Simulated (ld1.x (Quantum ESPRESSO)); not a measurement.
**rubidium: excitation energies, all-electron against TM**

```json
{
 "Element": "rubidium",
 "Generator": "ld1.x (Quantum ESPRESSO) 7.5",
 "Type": "norm-conserving Troullier–Martins (Kleinman–Bylander form)",
 "Functional": "Wu–Cohen",
 "Relativity": "scalar-relativistic",
 "Frozen core": "[Ar] 3d10",
 "Valence charge": "9",
 "Reference configuration": "4s2 4p6 5s1 5p0",
 "Partial waves": "4s (bound): rc 2.35 bohr; 4p (bound): rc 2.45 bohr; 4d channel at 0.5 Ry: rc 2.40 bohr",
 "Local potential": "all-electron potential smoothed inside 1.80 bohr (lloc = -1)",
 "Core correction": "none"
}
```

Occupied shells without a wave of their own: 5s. They enter only through the test configuration that unscreens the potential.

Energies are relative to the spin-unpolarised reference configuration 4s2 4p6 5s1 5p0; without spin polarisation the order of configurations can differ from experiment.

```tsv
valence configuration	charge	ΔE all-electron (eV)	error AE − PS (meV)
4s2 4p6 5s0 5p0	+1	4.018	-246
4s2 4p6 5s0.5 5p0	+0.5	1.524	-91
4s2 4p6 5s0 5p1	0	1.448	-155
4s2 4p5 5s1 5p0	+1	21.172	+103
4s1 4p6 5s1 5p0	+1	37.782	+79
```

The 5s level has no wave, so the channel is fitted at the deeper level alone: the likely source of the large errors.

Cost: the calculation behind this needed 1.9 s of wall time on one thread (processor not recorded).
